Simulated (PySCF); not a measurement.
Löwdin shares of the frontier orbitals

2,3-dimethyl-1-pentene, C7H14.
Structure used (GFN2-xTB), in Å, numbered top down from 1:
```
atom  x, y, z in Å
C1    -1.030   -1.720    0.830
C2    -0.855   -0.601    0.144
C3    -1.607   -0.338   -1.126
C4     0.104    0.465    0.620
C5    -0.586    1.825    0.742
C6     1.332    0.575   -0.297
C7     2.117   -0.728   -0.375
H8    -0.503   -1.914    1.750
H9    -1.707   -2.491    0.502
H10   -2.327    0.467   -0.980
H11   -2.149   -1.227   -1.440
H12   -0.932   -0.042   -1.927
H13    0.459    0.171    1.614
H14    0.080    2.542    1.217
H15   -1.486    1.740    1.348
H16   -0.859    2.214   -0.236
H17    1.018    0.874   -1.299
H18    1.981    1.365    0.090
H19    1.496   -1.526   -0.774
H20    2.987   -0.610   -1.018
H21    2.459   -1.025    0.614
```

The calculation used PySCF 2.14.0, density-fitted response routines, TDDFT PBE0/def2-SVPD, vertical, gas phase, core orbitals frozen in the response.

Frontier orbitals with the atoms that hold most of them (Löwdin shares over 4%, at most four atoms; ? is withheld):

| orbital | ε (eV) | atoms |
| --- | --- | --- |
| HOMO-3 | -9.30 | C7 21%, C5 19%, C6 18%, C4 16% |
| HOMO-2 | -9.09 | C4 22%, C6 17%, H13 12%, C5 9% |
| HOMO-1 | -8.87 | ? |
| HOMO | ? | ? |
| LUMO | 0.54 | C2 32%, C1 30%, H9 7%, H8 7% |
| LUMO+1 | 0.72 | C3 12%, C5 9%, C7 8%, C1 8% |
| LUMO+2 | 1.34 | C7 15%, C5 11%, H21 11%, H16 10% |

(1) Which atoms hold the HOMO, and with what shares?

(2) Which atoms hold the HOMO-1, and with what shares?

(3) What is the HOMO energy, and the HOMO–LUMO gap?

Results:

(1) C1 (bonded to C and 2 H) 38%; C2 (bonded to 3 C) 31%; C3 (bonded to C and 3 H) 6%; C4 (bonded to 3 C and H) 4%.

(2) C4 (bonded to 3 C and H) 19%; C2 (bonded to 3 C) 17%; C6 (bonded to 2 C and 2 H) 12%; C1 (bonded to C and 2 H) 8%.

(3) ε(HOMO) = -7.06 eV; the gap is 7.60 eV (0.2794 hartree).

Question: The HOMO–LUMO gap is 7.60 eV. Where does the response calculation put the lowest singlet, and from which orbitals?

Answer: S1 is at 6.72 eV (f = 0.012), 0.88 eV below the gap, made of HOMO→LUMO+1 (95%). Its leading pair isn't HOMO and LUMO; the energies of that pair differ by 7.78 eV. Without the coupling terms of the response equations the lowest excitation would equal the gap.

Question: One configuration dominates each of S1, S2 and S6. Which, and how do the shares of the two leading atoms of either orbital change from the occupied to the empty one?

Answer: 
- S1 (6.72 eV, f 0.012), HOMO→LUMO+1 (95%): C1 38% → 8%, C2 31% → at most 8%, C3 6% → 12%, C5 at most 5% → 9%
- S2 (7.12 eV, f 0.287), HOMO→LUMO (88%): C1 38% → 30%, C2 31% → 32%
- S6 (7.80 eV, f 0.0060), HOMO-1→LUMO (92%): C4 19% → at most 8%, C2 17% → 32%, C1 8% → 30%

The run took 54 s wall on one thread of an Arm Neoverse V1, shared host with 64 logical CPUs at a one-minute load of 28, and the process peaked at 1.0 GiB of memory.

One conformer stands for the species.
